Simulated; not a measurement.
Cm42+, 54 electrons, occupied as [Kr] 4d10 4f8.

Calculated with a radial shooting solver on a logarithmic mesh with Libxc functionals: Dirac Kohn-Sham, relativistic LDA (MacDonald-Vosko exchange, VWN5 correlation), spin-unpolarised, spherical densities, finite nucleus; open shells fill j = l - 1/2 first; Fermi nuclear charge, rms radius 5.8153 fm.

Energy parts (hartree):
part                       energy
total                 -30215.0096
kinetic                37873.3265
electron-nucleus      -75363.5562
Hartree                 7629.4477
exchange-correlation    -354.2277

Orbitals (lengths in bohr, moments of r in powers of bohr):
| orbital | occ. | eigenvalue (hartree) | <1/r> | <r^2> | <r> |
|---|---|---|---|---|---|
| 1s1/2 | 2 | -4741.261 | 131.6 | 0.0002343 | 0.01288 |
| 2s1/2 | 2 | -950.6891 | 33.62 | 0.003421 | 0.05316 |
| 2p1/2 | 2 | -921.6325 | 33.60 | 0.002332 | 0.04276 |
| 2p3/2 | 4 | -750.2174 | 23.87 | 0.003487 | 0.05348 |
| 3s1/2 | 2 | -288.1497 | 12.23 | 0.02199 | 0.1381 |
| 3p1/2 | 2 | -274.7304 | 12.15 | 0.01962 | 0.1293 |
| 3p3/2 | 4 | -234.4136 | 9.569 | 0.02553 | 0.1482 |
| 3d3/2 | 4 | -213.2073 | 9.472 | 0.01899 | 0.1273 |
| 3d5/2 | 6 | -205.1512 | 8.973 | 0.02055 | 0.1328 |
| 4s1/2 | 2 | -115.7663 | 5.449 | 0.09543 | 0.2907 |
| 4p1/2 | 2 | -109.6031 | 5.356 | 0.09364 | 0.2868 |
| 4p3/2 | 4 | -97.85258 | 4.474 | 0.1155 | 0.3192 |
| 4d3/2 | 4 | -88.10658 | 4.334 | 0.1099 | 0.3094 |
| 4d5/2 | 6 | -85.85371 | 4.161 | 0.1161 | 0.3184 |
| 4f5/2 | 6 | -73.40870 | 3.963 | 0.09830 | 0.2933 |
| 4f7/2 | 2 | -72.74456 | 3.900 | 0.1008 | 0.2973 |

The highest occupied level is 4f7/2 at -1979.5 eV. For comparison, the ionisation energy in NIST's Atomic Spectra Database is 1980 eV (theoretical). In exact Kohn-Sham theory the highest level is minus the ionisation energy, but local and semilocal functionals leave it too shallow, through self-interaction and a potential that decays too fast; potentials with the right tail come closer.

Beside tabulated values, note that spin-unpolarised runs miss the spin-polarisation part of the exchange energy of open shells.

Time and hardware: the calculation behind this needed 0.12 s on one thread (processor not recorded).
